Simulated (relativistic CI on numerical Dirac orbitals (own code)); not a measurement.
## Radial parameters of Md XLIII

Computed by Dirac-Coulomb-Breit CI, separate exchange-only KLI orbitals for each configuration, a model potential for QED, unscaled Slater integrals (own radial code, finite nucleus).

Slater integrals F^k, G^k are unscaled and averaged over j, outside the closed core [Ar] 3d10; ζ comes from projecting the Hamiltonian with its Breit term on Σ l·s of the shell.

- 4s²4p⁶4d¹⁰4f¹³: ζ(4f) = 47510 cm⁻¹; <r>(4f) = 0.2835, <r^2>(4f) = 0.09204 (bohr units).
- 4s²4p⁶4d⁹4f¹⁴: ζ(4d) = 239410 cm⁻¹; <r>(4d) = 0.2998, <r^2>(4d) = 0.103 (bohr units).
- 4s²4p⁶4d¹⁰4f¹²5s: F^2(4f,4f) = 372940, F^4(4f,4f) = 243370, F^6(4f,4f) = 178060, ζ(4f) = 48206, G^3(4f,5s) = 53025 cm⁻¹; <r>(4f) = 0.282, <r^2>(4f) = 0.091, <r>(5s) = 0.4999, <r^2>(5s) = 0.279 (bohr units).

Averages of the first 10 configurations, taken without configuration mixing, which lowers the lowest level and can move excited configurations by several eV; other configurations of the list can lie among them:

| Configuration | Parity | States | Average energy above the lowest level (eV) |
| --- | --- | --- | --- |
| 4s²4p⁶4d¹⁰4f¹³ | odd | 14 | 9.0 |
| 4s²4p⁶4d⁹4f¹⁴ | even | 10 | 461.9 |
| 4s²4p⁶4d¹⁰4f¹²5s | even | 182 | 313.3 |
| 4s²4p⁶4d¹⁰4f¹¹5s² | odd | 364 | 632.7 |
| 4s²4p⁶4d¹⁰4f¹²5p | odd | 546 | 499.4 |
| 4s²4p⁵4d¹⁰4f¹⁴ | odd | 6 | 958.6 |
| 4s²4p⁶4d¹⁰4f¹¹5s5p | even | 4368 | 814.8 |
| 4s²4p⁶4d¹⁰4f¹²5d | even | 910 | 700.3 |
| 4s²4p⁶4d¹⁰4f¹¹5p² | odd | 5460 | 1005.3 |
| 4s²4p⁶4d⁹4f¹³5s | odd | 280 | 762.9 |

Time and hardware: the run behind this needed 1.2 s of wall time on one thread (processor not recorded).
